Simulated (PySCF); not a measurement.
Order these species by their calculated properties.

Species are written as SMILES; each is one conformer at its optimised geometry, gas phase, non-relativistic unless stated; the electronic structure was computed with PySCF and density fitting.

The conformers computed, where there is a choice (atom-mapped SMILES and torsion angles):
- `[N:1]#[C:2][C@H:3]([C:4]#[C:5][CH2:6][F:7])[CH2:8][Cl:9]`: C2–C3–C8–Cl9 -177°
- `[CH3:1][O:2][c:3]1[cH:4][cH:5][n:6][n:7][cH:8]1`: C1–O2–C3–C4 1°
- `[CH3:1][Si@@H:2]([NH:3][SiH3:4])[C:5]1([F:6])[CH2:7][CH2:8]1`: C1–Si2–N3–Si4 -56°, C1–Si2–C5–F6 -87°
- `[O:1]=[C:2]([Cl:3])[c:4]1[cH:5][cH:6][cH:7][cH:8][c:9]1[C:10]([F:11])([F:12])[F:13]`: O1–C2–C4–C5 -135°, C8–C9–C10–F11 -134°
- `[CH:1]#[C:2][C@@:3]([CH3:4])([F:5])[S:6][CH2:7][O:8][CH2:9][CH3:10]`: C2–C3–S6–C7 38°, C3–S6–C7–O8 -79°, S6–C7–O8–C9 -67°, C7–O8–C9–C10 174°
- `[CH2:1]=[N:2][C:3]1=[C:4]([CH2:5][CH2:6][OH:7])[SiH2:8][SiH2:9]1`: C1–N2–C3–C4 -103°, C3–C4–C5–C6 -152°, C4–C5–C6–O7 -53°, H–O7–C6–C5 -59°

The conformers of `CC1(C(=O)Cl)CCCC1`, `Cl[C@@H]1CC[C@@H]([C@H]2CO2)C1` and `CNP1CCC(=O)CC1` aren't listed.

Question: Rank by dipole moment, highest first (PBE0/pcSseg-1 at GFN2-xTB geometries).
A. `C#CC1=C[C@@H](Cl)C=C1`
B. `C#C[C@@](C)(F)SCOCC`
C. `COc1ccnnc1`
D. `[SiH2]1[SiH2]C(N=C)=C1CCO`
E. `C[Si@@H](N[SiH3])C1(F)CC1`
F. `O=C(Cl)c1ccccc1C(F)(F)F`
G. `N#C[C@H](C#CCF)CCl`

Answer: C (5.79 D), F (5.25 D), D (2.93 D), B (2.49 D), G (2.26 D), A (1.70 D), E (0.91 D).

Question: Rank by HOMO–LUMO gap, lowest first (PBE0/pcSseg-1 at GFN2-xTB geometries).
A. `CC1(C(=O)Cl)CCCC1`
B. `O=C(Cl)c1ccccc1C(F)(F)F`
C. `C[Si@@H](N[SiH3])C1(F)CC1`
D. `Cl[C@@H]1CC[C@@H]([C@H]2CO2)C1`

Answer: B (6.01 eV), A (7.41 eV), C (7.61 eV), D (8.71 eV).

Question: Rank by smallest rotational constant, highest first (GFN2-xTB).
A. `N([SiH3])[Si@@H](C1(F)CC1)C`
B. `COc1ccnnc1`
C. `c1c(C(F)(F)F)c(ccc1)C(=O)Cl`
D. `C#CC1=C[C@@H](Cl)C=C1`
E. `C=NC1=C(CCO)[SiH2][SiH2]1`

Answer: B (1.242 GHz), D (0.855 GHz), A (0.680 GHz), E (0.610 GHz), C (0.439 GHz).

By how much do the two ends of that ranking differ?

By 0.803 GHz, between `COc1ccnnc1` and `O=C(Cl)c1ccccc1C(F)(F)F`.

Question: Rank by HOMO energy, highest first (PBE0/pcSseg-1 at GFN2-xTB geometries).
A. `C#C[C@@](C)(F)SCOCC`
B. `O=C(Cl)c1ccccc1C(F)(F)F`
C. `C[Si@@H](N[SiH3])C1(F)CC1`
D. `C1[C@H](Cl)C=C(C=1)C#C`
E. `C=NC1=C(CCO)[SiH2][SiH2]1`
F. `C1CP(NC)CCC1=O`
G. `Cl[C@@H]1CC[C@@H]([C@H]2CO2)C1`
H. `COc1ccnnc1`

Answer: F (-6.07 eV), E (-6.33 eV), H (-6.58 eV), D (-6.78 eV), A (-6.95 eV), C (-7.25 eV), G (-7.82 eV), B (-8.39 eV).

Run times: 10 timed runs behind this (PBE0/pcSseg-1 NMR shielding; inputs of 13 to 21 atoms) needed 17 s to 5.8 min of wall time each (median 59 s), on one thread of various Arm Neoverse and Intel Xeon processors (where recorded). Some hosts were shared with other jobs, which can slow a run.
